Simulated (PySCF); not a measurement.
Question: What does the PBE0-D3(BJ)/def2-SVP structure of `[AsH2][SiH2]C1CC1` look like in three dimensions?

Answer: 
```
atom  x, y, z in Å
As1    2.3897    0.2861   -0.7213
Si2    0.9269   -1.0222    0.6205
C3    -0.7829   -0.2721    0.5369
C4    -0.9879    1.2106    0.3382
C5    -1.3285    0.2646   -0.7641
H6     2.6670    1.2720    0.4091
H7     3.5821   -0.5836   -0.3391
H8     0.9299   -2.4024    0.0398
H9     1.4018   -1.1166    2.0363
H10   -1.5191   -0.7605    1.1867
H11   -0.1081    1.8517    0.2170
H12   -1.8052    1.6872    0.8861
H13   -0.6805    0.2473   -1.6467
H14   -2.3836    0.0825   -0.9854
```

Orientation and origin are arbitrary. Atoms count from 1 in this order. Si2 (SiH2 silicon) is tetrahedral (angles from 106.7° to 111.9°). The 3-membered ring C3–C4–C5 has internal angles of 59.2° to 60.4°. Of the pairs four or more bonds apart, As1···H11 is among the closest relative to their van der Waals radii: 3.09 Å, 101 % of the sum of Bondi's values. As1 (arsenic bonded to Si and 2 H) is pyramidal (angles 92.8°, 92.3° and 91.5°, sum 276.6°, 0.94 Å off the plane of its three neighbours).

Bonds between heavy atoms (Å): As1–Si2 2.377, Si2–C3 1.869, C3–C4 1.510, C4–C5 1.492, C3–C5 1.509.

Theory: PySCF 2.14.0, PBE0-D3(BJ)/def2-SVP geometry optimisation, gas phase.

Not checked by PBE0-D3(BJ)/def2-SVP frequencies. The numbers are those of one conformer (H–As1–Si2–C3 85° and 178°, As1–Si2–C3–C4 -30°).

The run took 43 s wall on AMD EPYC 9R45, one thread, shared host with 96 logical CPUs at a one-minute load of 30, and the process peaked at 0.55 GiB of memory. This is the geometry optimisation.
